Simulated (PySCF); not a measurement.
## From computed data to an observable: dipole moment from atomic charges

Ga(F)(Cl)2(SH2) (Cl2FGaH2S), SMILES S.[F][Ga]([Cl])[Cl] (of its parts, which are bonded in the computed structure), neutral, multiplicity 1. Atoms are numbered in the order given.

```xyz
7

Ga     0.2685    -0.2734     0.0000
F     -0.1983    -1.9732     0.0000
Cl     0.9727     0.5182    -1.8764
Cl     0.9727     0.5182     1.8764
S     -2.1582     0.5735     0.0000
H     -2.5393    -0.2799     0.9813
H     -2.5393    -0.2799    -0.9813
```
Charge 0, spin multiplicity 1.

Coordinates come from a B3LYP-D3(BJ)/def2-SVP optimisation. A frequency run showed that this geometry is not a minimum. The structure was generated by enumeration; whether it is a known compound was not checked.

Charges (e) from ωB97X/def2-TZVP in PySCF:

```csv
atom,Mulliken,IAO
Ga1,0.655,0.918
F2,-0.387,-0.555
Cl3,-0.263,-0.334
Cl4,-0.263,-0.334
S5,-0.179,0.033
H6,0.218,0.136
H7,0.218,0.136
```

The dipole moment of the full density is 4.57 D.

**Question.** What dipole moment does each set of point charges give, and which comes closer to that of the density?

**Answer.** 
μ = Σ q r, and 1 e Å = 4.8032 D.
Mulliken: Σ q r = (-0.980, 0.087, 0.000) e Å, |μ| = 4.73 D.
IAO: Σ q r = (-1.055, 0.441, 0.000) e Å, |μ| = 5.49 D.
Mulliken comes closer in size. Point charges leave out the atoms' own dipoles (lone pairs, polarised bonds); fits to the potential absorb them, partitions of the density don't.
